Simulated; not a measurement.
Compare A (`Oc1cccnc1`) with its isomer B (`Oc1ccccn1`).

Program: an electronic-structure code. Geometries: PBE0-D4/def2-TZVP. ΔE: electronic, gas phase. CCSD(T)/CBS is the MP2 limit (def2-TZVPP, def2-QZVPP) plus CCSD(T) − MP2 in def2-TZVPP, frozen cores. DFT in def2-TZVPP. Each species was taken in one conformer, which may not be the lowest.

**Question.** Which isomer does CCSD(T)/CBS put lower? Give the gap. (Estimate.)

**Answer.** The calculation gave: B, by 9.9 kcal/mol.

**Question.** Give E(B) − E(A) in kcal/mol with CCSD/def2-TZVPP, PBE0-D4, CCSD(T)/def2-TZVPP, CCSD(T)/def2-SVP, BLYP-D4, MP2/def2-TZVPP, r2SCAN-D4. (Estimate.)

**Answer.** The program gave: CCSD/def2-TZVPP -10.0, PBE0-D4 -10.1, CCSD(T)/def2-TZVPP -9.9, CCSD(T)/def2-SVP -10.1, BLYP-D4 -9.3, MP2/def2-TZVPP -9.2, r2SCAN-D4 -10.2. None reverses the order clearly.

**Question.** Does the order hold for the free energy at 298.15 K (harmonic terms from PBE0-D4)? (An estimate is asked.)

**Answer.** The calculation gave: Yes: G(B) − G(A) = -9.5 kcal/mol, for one conformer each.

Largest T1 diagnostic: 0.014.

Leaving LDA and LC-ωPBE aside and taking each functional with its dispersion term where it has one, the values, not all of them listed here, spread over 1.2 kcal/mol, from r2SCAN0-D4 to BLYP-D4. LDA lies −0.8 kcal/mol from PBE without D4. In def2-TZVPP, CCSD(T) changes the Hartree–Fock value by +1.8 kcal/mol (the triples alone add +0.2 kcal/mol) and MP2 changes it by +2.4 kcal/mol.

Wall-clock times of runs on species here (12 atoms): BLYP-D4/def2-TZVPP single point (2 runs), 3 to 4.1 s each; r2SCAN-D4/def2-TZVPP single point (2 runs), 6 to 8 s each; PBE0-D4/def2-TZVP relaxation (2 runs), 34 to 35 s each; CCSD(T)/def2-TZVPP single point (2 runs), 5.4 to 19 min each. They ran on 4 threads of Arm Neoverse V1 or Intel Xeon. The hosts were shared, so the times are rough. The program was a development build.
